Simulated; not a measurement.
Relaxation of FH5O2Si2 (intended: SMILES O[SiH2][Si@H](O)F; bond Si2-H8 stretched by 0.5 A, counting atoms from 1; these are Atom 1 and Atom 7 in the output, which counts from 0). Method: PBE0/def2-TZVP, restricted.

Input:
```yaml
crystal:
  periodic: [false, false, false]
  atoms:
    - { symbol: O, position_ang: [-2.0304, 0.5683, 1.02] }
    - { symbol: Si, position_ang: [-1.0482, 0.1487, -0.3232] }
    - { symbol: Si, position_ang: [1.0794, -0.0329, 0.3341] }
    - { symbol: O, position_ang: [2.0624, -0.454, -1.0084] }
    - { symbol: F, position_ang: [1.2013, -1.2255, 1.5202] }
    - { symbol: H, position_ang: [-1.7254, 1.4741, 1.2795] }
    - { symbol: H, position_ang: [-1.1543, 1.1894, -1.3568] }
    - { symbol: H, position_ang: [-1.6498, -1.5754, -1.0633] }
    - { symbol: H, position_ang: [1.5286, 1.2539, 0.8856] }
    - { symbol: H, position_ang: [1.7364, -1.3465, -1.2877] }
basis:
  gaussian: { orbitals: def2-TZVP }
hamiltonian:
  xc: pbe0
magnetization:
  spin_polarized: false
relax:
  f_tol: 0.004
  max_steps: 150
  escape_saddle: false
```

Output:

```
[...]
integrals: 0.12 GiB planned
1214 factors; their error is unknown
mean field: 0.98 GiB planned
mean field -22641.68111203 eV, -832.0664337845 hartree, gradient 1.2e-5 eV, S^2 0.000000; 0 other end points of the search recorded, 0 dependent functions left out
the calculation of the forces begins
reference -22641.68114391 eV, -832.0664349561 hartree; 29, 29 occupied and 168, 168 virtual orbitals, 1214 factors
relax step   9: F+E_penalty+E_count = -22641.68111203 eV  Δ(F+E_penalty+E_count) = -2.682e-4 eV  max|allowed force component| = 2.783e-2 eV/Å  Δτ_max = 0.0168 Å  (31 SCF iters, accepted)
these checks for a lower state are left out or cut short: starts, cluster_reference, orbital_swaps, neighbouring_geometries, increment
integrals: 0.12 GiB planned
1214 factors; their error is unknown
mean field: 0.98 GiB planned
mean field -22641.68147921 eV, -832.0664472782 hartree, gradient 1.2e-5 eV, S^2 0.000000; 0 other end points of the search recorded, 0 dependent functions left out
the calculation of the forces begins
reference -22641.68151117 eV, -832.0664484527 hartree; 29, 29 occupied and 168, 168 virtual orbitals, 1214 factors
relax step  10: F+E_penalty+E_count = -22641.68147921 eV  Δ(F+E_penalty+E_count) = -3.672e-4 eV  max|allowed force component| = 1.982e-2 eV/Å  Δτ_max = 0.0343 Å  (30 SCF iters, accepted)
these checks for a lower state are left out or cut short: starts, cluster_reference, orbital_swaps, neighbouring_geometries, increment
integrals: 0.12 GiB planned
1214 factors; their error is unknown
mean field: 0.98 GiB planned
mean field -22641.68158144 eV, -832.0664510350 hartree, gradient 1.2e-5 eV, S^2 0.000000; 0 other end points of the search recorded, 0 dependent functions left out
the calculation of the forces begins
reference -22641.68161343 eV, -832.0664522107 hartree; 29, 29 occupied and 168, 168 virtual orbitals, 1214 factors
relax step  11: F+E_penalty+E_count = -22641.68158144 eV  Δ(F+E_penalty+E_count) = -1.022e-4 eV  max|allowed force component| = 2.506e-2 eV/Å  Δτ_max = 0.0148 Å  (31 SCF iters, accepted)
these checks for a lower state are left out or cut short: starts, cluster_reference, orbital_swaps, neighbouring_geometries, increment
integrals: 0.12 GiB planned
1214 factors; their error is unknown
mean field: 0.98 GiB planned
mean field -22641.68177165 eV, -832.0664580250 hartree, gradient 1.2e-5 eV, S^2 0.000000; 0 other end points of the search recorded, 0 dependent functions left out
the calculation of the forces begins
reference -22641.68180372 eV, -832.0664592035 hartree; 29, 29 occupied and 168, 168 virtual orbitals, 1214 factors
relax step  12: F+E_penalty+E_count = -22641.68177165 eV  Δ(F+E_penalty+E_count) = -1.902e-4 eV  max|allowed force component| = 4.402e-2 eV/Å  Δτ_max = 0.0422 Å  (30 SCF iters, accepted)
these checks for a lower state are left out or cut short: starts, cluster_reference, orbital_swaps, neighbouring_geometries, increment
integrals: 0.12 GiB planned
1214 factors; their error is unknown
mean field: 0.98 GiB planned
mean field evaluation 96: about -22641.5960 eV, gradient 4.6e-1 eV
mean field -22641.68183924 eV, -832.0664605088 hartree, gradient 1.2e-5 eV, S^2 0.000000; 0 other end points of the search recorded, 0 dependent functions left out
the calculation of the forces begins
reference -22641.68187131 eV, -832.0664616874 hartree; 29, 29 occupied and 168, 168 virtual orbitals, 1214 factors
relax step  13: F+E_penalty+E_count = -22641.68183924 eV  Δ(F+E_penalty+E_count) = -6.759e-5 eV  max|allowed force component| = 3.148e-2 eV/Å  Δτ_max = 0.0065 Å  (32 SCF iters, accepted)
these checks for a lower state are left out or cut short: starts, cluster_reference, orbital_swaps, neighbouring_geometries, increment
integrals: 0.12 GiB planned
1214 factors; their error is unknown
mean field: 0.98 GiB planned
mean field -22641.68195529 eV, -832.0664647736 hartree, gradient 1.2e-5 eV, S^2 0.000000; 0 other end points of the search recorded, 0 dependent functions left out
the calculation of the forces begins
reference -22641.68198736 eV, -832.0664659524 hartree; 29, 29 occupied and 168, 168 virtual orbitals, 1214 factors
relax step  14: F+E_penalty+E_count = -22641.68195529 eV  Δ(F+E_penalty+E_count) = -1.160e-4 eV  max|allowed force component| = 1.901e-2 eV/Å  Δτ_max = 0.0237 Å  (31 SCF iters, accepted)
these checks for a lower state are left out or cut short: starts, cluster_reference, orbital_swaps, neighbouring_geometries, increment
integrals: 0.12 GiB planned
1214 factors; their error is unknown
mean field: 0.98 GiB planned
mean field -22641.68198112 eV, -832.0664657229 hartree, gradient 1.2e-5 eV, S^2 0.000000; 0 other end points of the search recorded, 0 dependent functions left out
the calculation of the forces begins
reference -22641.68201321 eV, -832.0664669021 hartree; 29, 29 occupied and 168, 168 virtual orbitals, 1214 factors
relax step  15: F+E_penalty+E_count = -22641.68198112 eV  Δ(F+E_penalty+E_count) = -2.583e-5 eV  max|allowed force component| = 7.055e-3 eV/Å  Δτ_max = 0.0189 Å  (31 SCF iters, accepted)
these checks for a lower state are left out or cut short: starts, cluster_reference, orbital_swaps, neighbouring_geometries, increment
integrals: 0.12 GiB planned
1214 factors; their error is unknown
mean field: 0.98 GiB planned
mean field -22641.68198411 eV, -832.0664658329 hartree, gradient 1.2e-5 eV, S^2 0.000000; 0 other end points of the search recorded, 0 dependent functions left out
the calculation of the forces begins
reference -22641.68201622 eV, -832.0664670129 hartree; 29, 29 occupied and 168, 168 virtual orbitals, 1214 factors
relax step  16: F+E_penalty+E_count = -22641.68198411 eV  Δ(F+E_penalty+E_count) = -2.995e-6 eV  max|allowed force component| = 7.621e-3 eV/Å  Δτ_max = 0.0194 Å  (31 SCF iters, accepted)
these checks for a lower state are left out or cut short: starts, cluster_reference, orbital_swaps, neighbouring_geometries, increment
integrals: 0.12 GiB planned
1214 factors; their error is unknown
mean field: 0.98 GiB planned
mean field evaluation 128: about -22641.6820 eV, gradient 3.6e-3 eV
mean field -22641.68199412 eV, -832.0664662007 hartree, gradient 1.2e-5 eV, S^2 0.000000; 0 other end points of the search recorded, 0 dependent functions left out
the calculation of the forces begins
reference -22641.68202622 eV, -832.0664673804 hartree; 29, 29 occupied and 168, 168 virtual orbitals, 1214 factors
relax step  17: F+E_penalty+E_count = -22641.68199412 eV  Δ(F+E_penalty+E_count) = -1.001e-5 eV  max|allowed force component| = 4.100e-3 eV/Å  Δτ_max = 0.0072 Å  (32 SCF iters, accepted)
these checks for a lower state are left out or cut short: starts, cluster_reference, orbital_swaps, neighbouring_geometries, increment
integrals: 0.12 GiB planned
1214 factors; their error is unknown
mean field: 0.98 GiB planned
mean field -22641.68199542 eV, -832.0664662482 hartree, gradient 1.7e-5 eV, S^2 0.000000; 0 other end points of the search recorded, 0 dependent functions left out
the calculation of the forces begins
reference -22641.68202751 eV, -832.0664674278 hartree; 29, 29 occupied and 168, 168 virtual orbitals, 1214 factors
relax step  18: F+E_penalty+E_count = -22641.68199542 eV  Δ(F+E_penalty+E_count) = -1.293e-6 eV  max|allowed force component| = 2.590e-3 eV/Å  Δτ_max = 0.0016 Å  (22 SCF iters, accepted)
integrals: 0.12 GiB planned
1214 factors; their error is unknown
mean field: 0.98 GiB planned
mean field -22641.68199541 eV, -832.0664662482 hartree, gradient 1.7e-5 eV, S^2 0.000000; 1 other end points of the search recorded, 0 dependent functions left out
the calculation of the forces begins
reference -22641.68202751 eV, -832.0664674277 hartree; 29, 29 occupied and 168, 168 virtual orbitals, 1214 factors
Total energy: -22641.68202751 eV, -832.0664674277 hartree
Atom 0 at    -2.160170     0.423028     0.891219 Å, force     0.001385    -0.000095    -0.001046 eV/Å
Atom 1 at    -1.106256     0.164033    -0.353633 Å, force    -0.002590     0.000280    -0.001160 eV/Å
Atom 2 at     1.150036    -0.034680     0.308773 Å, force     0.001829    -0.002402     0.000073 eV/Å
Atom 3 at     2.066585    -0.668560    -0.892387 Å, force    -0.001089     0.001509     0.000723 eV/Å
Atom 4 at     1.206772    -0.971760     1.609295 Å, force    -0.000434     0.001048    -0.000616 eV/Å
Atom 5 at    -2.011327     1.175827     1.464067 Å, force    -0.000130     0.000236     0.001007 eV/Å
Atom 6 at    -1.187129     1.247828    -1.377199 Å, force     0.000602     0.000415     0.000284 eV/Å
Atom 7 at    -1.544166    -1.105856    -0.990758 Å, force     0.000950    -0.000523     0.000713 eV/Å
Atom 8 at     1.820735     1.237254     0.669015 Å, force    -0.000387    -0.000215    -0.000110 eV/Å
Atom 9 at     1.764920    -1.467014    -1.328392 Å, force    -0.000137    -0.000253     0.000133 eV/Å
Dipole moment:    -0.090170     0.154477    -0.157636 e Å
```

Vibrations at the relaxed geometry, end of the output:

```
Atom 1 at    -1.106256     0.164033    -0.353633 Å, force    -0.002621     0.000237    -0.001149 eV/Å
Atom 2 at     1.150036    -0.034680     0.308773 Å, force     0.001812    -0.002310     0.000093 eV/Å
Atom 3 at     2.066585    -0.668560    -0.892386 Å, force    -0.001076     0.001492     0.000707 eV/Å
Atom 4 at     1.206772    -0.971760     1.609295 Å, force    -0.000430     0.001008    -0.000609 eV/Å
Atom 5 at    -2.011327     1.175827     1.464067 Å, force    -0.000122     0.000238     0.001006 eV/Å
Atom 6 at    -1.187129     1.247828    -1.377199 Å, force     0.000614     0.000419     0.000292 eV/Å
Atom 7 at    -1.544166    -1.105856    -0.990758 Å, force     0.000933    -0.000509     0.000711 eV/Å
Atom 8 at     1.820735     1.237254     0.669015 Å, force    -0.000372    -0.000212    -0.000120 eV/Å
Atom 9 at     1.764920    -1.467014    -1.328392 Å, force    -0.000135    -0.000260     0.000141 eV/Å
Dipole moment:    -0.090169     0.154475    -0.157636 e Å
Vibrations: 25.10 94.56 157.03 187.65 232.13 279.70 324.88 422.00 509.86 715.53 767.73 812.55 816.96 826.76 881.78 898.79 919.95 935.22 949.96 2185.43 2222.32 2240.93 3919.68 3929.71 cm⁻¹, zero-point energy 1.565685 eV
```

Outcome: the intended bonds are there; minimum. Bonds are judged by distance (1.2 times the sum of covalent radii, 1.32 for bridging hydrogen, 1.5 where pieces are held stiffly; atoms across a flat four-ring of two O, N, S or halogen bridges, and doubly bridged s-block atoms, are not joined).
